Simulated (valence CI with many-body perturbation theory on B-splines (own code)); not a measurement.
E1 transitions of Es XIX

Level of theory: valence CI with perturbative core correlation (CI+MBPT): three valence electrons over a frozen Dirac-Fock core [Xe] 4f14 5d10, radial functions for each j: 7 s, 7 p, 7 d, 7 f, 4 g, 2 h, with the one-electron correlation potential Σ1, the two-electron term Σ2, the three-electron term Σ3, Breit, model QED; selected CI, second order for the rest, scaled by the run's own slope (own B-spline code, finite nucleus).

No measured spectrum was set against this ion. As an estimate, terms of the open shell hold to a few per cent of their energy, and close levels can change places; configurations with another count of f electrons can be misplaced by thousands of cm⁻¹.

Lines 1 to 50 of 535 in falling wavelength, among levels below 866610 cm⁻¹, chosen from the strongest by gf and those to the six lowest levels. Wavelengths and rates use the calculated energies, so an error of 4000 cm⁻¹ moves a line at 550.1 Å by 2.2 % and its rate by three times that or more. Electric multipoles are in the length gauge, E1 and E2 with the static RPA response of the core. Weak lines are less certain than strong ones. Lines between different terms over intervals too small for the method are left out, as are lines whose strength nearly cancels. Where a level lies close to another of its J and parity, the split of strength between their lines is uncertain. The highest levels of a list are the least certain.

Levels are named by their leading jj configuration (3d3/2^4 stands for four electrons in 3d with j = 3/2), which in mixed levels can hold well under half, so a name can repeat and another be missing. Letters in brackets count levels of one name in rising energy.

```
λ vac (Å)                           Upper                        Lower   A (s⁻¹)  log gf  Branch %
    550.1      (5f5/2 5f7/2 6s) J=9/2 [a]           (5f7/2 6s^2) J=7/2  2.01e+07   -2.04     100.0
    532.0              (5f5/2^2 6s) J=3/2           (5f5/2 6s^2) J=5/2  2.34e+07   -2.40      99.6
    521.3      (5f5/2 5f7/2 6s) J=7/2 [b]           (5f7/2 6s^2) J=7/2  1.92e+07   -2.20      90.1
    518.8              (5f5/2^2 6s) J=5/2           (5f5/2 6s^2) J=5/2  1.15e+07   -2.55      87.5
    518.0          (5f5/2 6s 6p1/2) J=3/2           (6s^2 6p1/2) J=1/2  2.44e+07   -2.41       1.0
    502.9                 (5f5/2^3) J=9/2           (5f5/2^2 6s) J=7/2  9.26e+06   -2.45      35.6
    487.1                 (5f5/2^3) J=3/2           (5f5/2^2 6s) J=3/2  3.92e+07   -2.25      19.6
    478.3              (5f7/2^2 6s) J=9/2           (5f7/2 6s^2) J=7/2  3.26e+07   -1.95     100.0
    464.2      (5f5/2 5f7/2 6s) J=5/2 [a]           (5f5/2 6s^2) J=5/2  4.12e+07   -2.10      96.1
    461.4                 (5f5/2^3) J=5/2           (5f5/2^2 6s) J=3/2  5.20e+07   -2.00      42.0
    460.2          (5f5/2 6s 6p1/2) J=7/2           (5f7/2 6s^2) J=7/2  2.97e+07   -2.12       1.2
    456.3       (5f7/2^2 6p3/2) J=9/2 [b]   (5f5/2 6s 6p3/2) J=7/2 [b]  3.87e+08   -0.92       0.6
    455.6              (5f7/2^2 6s) J=7/2           (5f7/2 6s^2) J=7/2  2.29e+07   -2.24       6.4
    449.9      (5f5/2 6s 6p1/2) J=5/2 [b]           (5f7/2 6s^2) J=7/2  5.63e+07   -1.99       2.8
    447.0       (5f5/2^2 5f7/2) J=5/2 [a]           (5f5/2^2 6s) J=3/2  3.46e+07   -2.21      24.2
    445.1      (5f5/2 6s 6p1/2) J=5/2 [a]           (5f5/2 6s^2) J=5/2  2.81e+08   -1.30      97.0
    441.7      (5f5/2 5f7/2 6s) J=3/2 [a]           (5f5/2 6s^2) J=5/2  5.13e+07   -2.22      98.6
    439.8      (5f5/2 5f7/2 6s) J=5/2 [b]           (5f5/2 6s^2) J=5/2  4.45e+07   -2.11      96.1
    434.6      (5f7/2 6s 6p1/2) J=7/2 [a]           (5f7/2 6s^2) J=7/2  3.90e+08   -1.05      64.6
    434.3              (5f7/2^2 6s) J=5/2           (5f7/2 6s^2) J=7/2  4.08e+07   -2.16       3.4
    433.6              (5f7/2^2 6s) J=1/2           (6s^2 6p1/2) J=1/2  6.95e+08   -1.41     100.0
    430.9   (5f7/2 6p1/2 6p3/2) J=9/2 [a]   (5f7/2 6s 6p3/2) J=9/2 [b]  8.05e+08   -0.65       1.1
    428.8      (5f5/2 5f7/2 6s) J=3/2 [b]           (5f5/2 6s^2) J=5/2  1.62e+08   -1.75      99.6
    426.7       (5f7/2^2 6p3/2) J=9/2 [c]   (5f5/2 6s 6p3/2) J=7/2 [b]  8.81e+08   -0.62       1.5
    426.1      (5f7/2 6s 6p3/2) J=5/2 [b]           (6s^2 6p3/2) J=3/2  9.10e+08   -0.83       1.1
    424.9          (5f7/2^2 6p1/2) J=11/2          (5f7/2^2 6s) J=11/2  2.78e+08   -1.04       3.6
    423.2      (5f5/2 5f7/2 6p1/2) J=13/2      (5f5/2 5f7/2 6s) J=13/2  3.48e+08   -0.88       4.4
    421.5                 (5f7/2^3) J=7/2       (5f7/2 6s 6p1/2) J=9/2  4.65e+08   -1.00      39.2
    419.6       (5f5/2^2 5f7/2) J=3/2 [b]           (5f5/2^2 6s) J=3/2  4.06e+07   -2.37      13.2
    419.3   (5f7/2 6p1/2 6p3/2) J=7/2 [b]   (5f7/2 6s 6p3/2) J=5/2 [b]  4.39e+08   -1.03       1.0
    415.2          (5f5/2 6s 6p1/2) J=7/2           (5f5/2 6s^2) J=5/2  2.39e+09   -0.31      98.8
    415.0   (5f7/2 6p1/2 6p3/2) J=3/2 [a]   (5f7/2 6s 6p3/2) J=5/2 [b]  1.67e+09   -0.76       2.8
    414.3       (5f5/2 5f7/2^2) J=9/2 [a]           (5f5/2^2 6s) J=9/2  5.87e+08   -0.82      32.5
    414.1       (5f5/2 6p1/2 6p3/2) J=9/2   (5f5/2 6s 6p3/2) J=7/2 [b]  5.80e+08   -0.83       1.2
    413.3   (5f7/2 6p1/2 6p3/2) J=9/2 [b]   (5f7/2 6s 6p3/2) J=9/2 [b]  3.52e+08   -1.05       0.8
    411.7      (5f7/2 6p1/2 6p3/2) J=11/2   (5f7/2 6s 6p3/2) J=9/2 [b]  1.94e+09   -0.23       4.0
    411.5              (5f7/2^2 6s) J=7/2           (5f5/2 6s^2) J=5/2  3.36e+08   -1.17      93.6
    411.3   (5f5/2 6p1/2 6p3/2) J=7/2 [b]   (5f5/2 6s 6p3/2) J=7/2 [b]  7.56e+08   -0.81       1.2
    410.6   (5f5/2 5f7/2 6p1/2) J=9/2 [a]   (5f5/2 5f7/2 6s) J=7/2 [b]  6.28e+08   -0.80      10.5
    407.8   (5f7/2 6p1/2 6p3/2) J=7/2 [b]   (5f7/2 6s 6p3/2) J=7/2 [b]  1.07e+09   -0.67       2.3
    407.4           (5f5/2^2 6p1/2) J=9/2           (5f5/2^2 6s) J=9/2  2.01e+09   -0.30      36.0
    407.3   (5f5/2 5f7/2 6p1/2) J=7/2 [a]   (5f5/2 5f7/2 6s) J=5/2 [a]  1.23e+09   -0.61      16.2
    407.1  (5f5/2 5f7/2 6p1/2) J=11/2 [a]   (5f5/2 5f7/2 6s) J=9/2 [b]  1.67e+09   -0.30      22.6
    406.8      (5f5/2 6s 6p1/2) J=5/2 [b]           (5f5/2 6s^2) J=5/2  1.97e+09   -0.53      97.2
    405.7          (5f7/2 6s 6p1/2) J=9/2           (5f7/2 6s^2) J=7/2  2.89e+09   -0.15     100.0
    404.4          (5f5/2 6s 6p1/2) J=3/2           (5f5/2 6s^2) J=5/2  2.46e+09   -0.62      99.0
    404.2   (5f7/2 6p1/2 6p3/2) J=9/2 [b]   (5f7/2 6s 6p3/2) J=7/2 [b]  1.53e+09   -0.43       3.5
    404.1   (5f5/2 5f7/2 6p1/2) J=7/2 [a]   (5f5/2 5f7/2 6s) J=9/2 [b]  1.09e+09   -0.67      14.4
    403.7       (5f5/2 5f7/2^2) J=9/2 [a]           (5f5/2^2 6s) J=7/2  1.02e+09   -0.60      56.5
    403.7      (5f5/2 5f7/2 6p1/2) J=13/2  (5f5/2 5f7/2 6s) J=11/2 [b]  3.46e+09    0.07      44.1
```

Problem. How does gf follow from A for the line at 414.1 Å?

Solution. gf = 1.4992 × (2J+1)_upper × A / σ², with σ = 241482 cm⁻¹ and 2J+1 = 10: gf = 0.149.

Cost: the run behind this took 2.2 min of wall time on one thread of Intel Xeon at 2.3 GHz. The host was shared with other jobs.
